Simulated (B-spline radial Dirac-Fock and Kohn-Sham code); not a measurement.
Auger decay of the N2 hole in Db⁷⁺

System: Db⁷⁺, [Rn] 5f12 (tabulated as the ground configuration, which this calculation does not bear out).

Level of theory: a relativistic independent-particle model: LDA orbitals of the hole state, radiative multipoles to third order, Auger rates from the Coulomb interaction with a continuum orbital, Dirac-Fock energies; an atomic code on a B-spline grid. Kinetic energies are configuration averages from the vacuum level; the two-hole energies are estimated from single-hole states.

```
transition  kinetic energy (eV)  width (meV)  share (%)
   N2-N3O3                17.11          277        2.6
   N2-N5N6                    –         1530       14.2
   N2-N5N7                    –          369        3.4
   N2-N4O1                126.6          737        6.8
   N2-N3O5                180.4          211        2.0
   N2-N4O2                223.4          626        5.8
   N2-N5O2                309.1          511        4.7
   N2-N4O3                359.8          584        5.4
   N2-N6N7                    –          208        1.9
   N2-N4O4                503.6          288        2.7
   N2-N4O5                523.5          368        3.4
   N2-N4O6                689.5          178        1.6
   N2-N4O7                693.3          332        3.1
   N2-N6O2                    –          445        4.1
   N2-N7O2                    –          666        6.2
   N2-N7O4                    –          349        3.2
```

A dash stands for an energy that rests on an unreliable hole state.

Coster-Kronig rates are the weakest part of this model and often come out 1.5 to 2.5 times too large. The listed channels hold 71 % of the non-radiative rate. Summed by principal shells, of 10.8 eV in all: NNO 65.1 %, NNN 20.1 %, NNP 7.6 %, NOO 6.1 %, NOP 1.1 %.
